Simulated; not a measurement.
I16+, configuration [Kr] 4d1. All-electron calculation, Dirac Kohn-Sham, relativistic LDA (MacDonald-Vosko exchange, VWN5 correlation), spin-unpolarised, spherical densities, finite nucleus; open shells fill j = l - 1/2 first; Fermi nuclear charge, rms radius 4.75 fm. Program: a radial shooting solver on a logarithmic mesh with Libxc functionals.

Unscreened Slater integrals over Kohn-Sham orbitals (cm^-1). Large and small components are both included. Empty in this configuration: 4d5/2.

\begin{tabular}{lr}
integral & value \\ \hline
F0(4d3/2,4d3/2) & 261990 \\
F2(4d3/2,4d3/2) & 134750 \\
F0(4d3/2,4p3/2) & 266530 \\
F2(4d3/2,4p3/2) & 138150 \\
G1(4d3/2,4p3/2) & 174230 \\
G3(4d3/2,4p3/2) & 110560 \\
F0(4d3/2,4p1/2) & 270020 \\
G1(4d3/2,4p1/2) & 176990 \\
F0(4d3/2,4s1/2) & 272480 \\
G2(4d3/2,4s1/2) & 137140 \\
F0(4d3/2,4d5/2) & 260980 \\
F2(4d3/2,4d5/2) & 134270 \\
G2(4d3/2,4d5/2) & 134090 \\
G4(4d3/2,4d5/2) & 90918 \\
F0(4p3/2,4p3/2) & 271760 \\
F2(4p3/2,4p3/2) & 143220 \\
F0(4p3/2,4p1/2) & 275430 \\
G2(4p3/2,4p1/2) & 144420 \\
F0(4p3/2,4s1/2) & 278030 \\
G1(4p3/2,4s1/2) & 189230 \\
F0(4p3/2,4d5/2) & 265470 \\
F2(4p3/2,4d5/2) & 137600 \\
G1(4p3/2,4d5/2) & 173870 \\
G3(4p3/2,4d5/2) & 110250 \\
F0(4p1/2,4p1/2) & 279330 \\
F0(4p1/2,4s1/2) & 282050 \\
G1(4p1/2,4s1/2) & 192370 \\
F0(4p1/2,4d5/2) & 268900 \\
G3(4p1/2,4d5/2) & 111180 \\
F0(4s1/2,4s1/2) & 284940 \\
F0(4s1/2,4d5/2) & 271330 \\
G2(4s1/2,4d5/2) & 136410 \\
F0(4d5/2,4d5/2) & 259990 \\
F2(4d5/2,4d5/2) & 133830 \\
F4(4d5/2,4d5/2) & 90740 \\
\end{tabular}

The calculation behind this took 0.1 s (wall time) on one thread (processor not recorded).
